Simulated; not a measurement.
The gradient vanishes at this geometry of SnH(SiH3)3 (point group Cs).

```xyz
14

Sn    -0.0542     0.0000     0.6713
H     -0.1889     0.0000     2.3948
Si     2.4627     0.0000     0.0498
H      3.3094     0.0000     1.2834
H      2.8004    -1.2127    -0.7598
H      2.8004     1.2127    -0.7598
Si    -1.2175     2.1285    -0.2213
H     -1.1289     2.1679    -1.7148
H     -2.6618     2.1485     0.1704
H     -0.5566     3.3549     0.3258
Si    -1.2175    -2.1285    -0.2213
H     -1.1289    -2.1679    -1.7148
H     -0.5566    -3.3549     0.3258
H     -2.6618    -2.1485     0.1704
```
Charge 0, spin multiplicity 1.

**Question.** Minimum or saddle, according to PBE/def2-TZVP with def2 ECPs, restricted?

**Answer.** First-order saddle, 62i cm⁻¹. Harmonic wavenumbers (cm⁻¹): 62i, 64, 64, 66, 68, 70, 267, 298, 298, 376, 392, 427 (the lowest ones). The lowest imaginary mode moves mainly H4, H5, H6. Stepping along it and relaxing lowers the energy by 0.43 kcal/mol: the bonds are kept, in a shape that is tetrahedral (that point against this one: another conformation, H–Si–Sn–Si torsions 58/59° against 2/58°), and the point group is then C3v (minimum).
